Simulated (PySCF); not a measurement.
Ge2 (SMILES [Ge]=[Ge]), triplet, at a GFN2-xTB geometry; HF/def2-SV(P) (PySCF).

A correct input:

The PySCF input:
```python
from pyscf import gto, scf

mol = gto.M(
    atom='''
Ge   -0.00000000   -0.00000000   -1.16521925
Ge    0.00000000    0.00000000    1.16521925
''',
    basis='def2-sv(p)',
    spin=2,
    verbose=4,
)

mf = scf.UHF(mol)
mf.kernel()
```

It converges to -4150.14359 Eh.

Edit:
```diff
     spin=2,
+    max_memory=4,
 )
```

### Question
What happens when this is run?

### Answer
max_memory was typed in GB, but PySCF reads MB. The program accepts it and gives the same energy as the correct input, -4150.14359 Eh, so here the slip costs only time (roughly 5 s against 1 s on shared cores).

Edit:
```diff
     basis='def2-sv(p)',
-    spin=2,
+    spin=4,
 )
```

### Question
What does the program do after this edit?

### Answer
The spin was typed as 4, another state of the same parity. The run ends without an error, but with the wrong result: -4150.13222 Eh against -4150.14359 Eh for the correct input (7.13 kcal/mol). Signs: electrons (alpha, beta) 34, 30 in place of 33, 31; <S^2> 6.01 in place of 2.02.

Edit:
```diff
     atom='''
-Ge   -0.00000000   -0.00000000   -1.16521925
-Ge    0.00000000    0.00000000    1.16521925
+Ge   -0.00000000   -0.00000000   -2.20194526
+Ge    0.00000000    0.00000000    2.20194526
 ''',
```

### Question
Predict the outcome of the edited job.

### Answer
Coordinates in bohr were typed where the program reads ångström. The run ends without an error, but with the wrong result: -4149.96224 Eh against -4150.14359 Eh for the correct input (113.8 kcal/mol). Signs: nuclear repulsion 123.05 Eh in place of 232.52 Eh; <S^2> 2.01 in place of 2.02. With <S^2> still near 2, the SCF has not broken the electron pair of the stretched bond, so this need not be the lowest UHF solution at that distance, and the energy rise is no measure of the bond energy.

Edit:
```diff
-Ge    0.00000000    0.00000000    1.16521925
+Ge    0.00000000    0.00000000
 ''',
```

### Question
Predict the outcome of the edited job.

### Answer
The z coordinate of atom 2 was lost. The program stops before any SCF cycle: `ValueError: Coordinates error in Ge    0.00000000    0.00000000`.
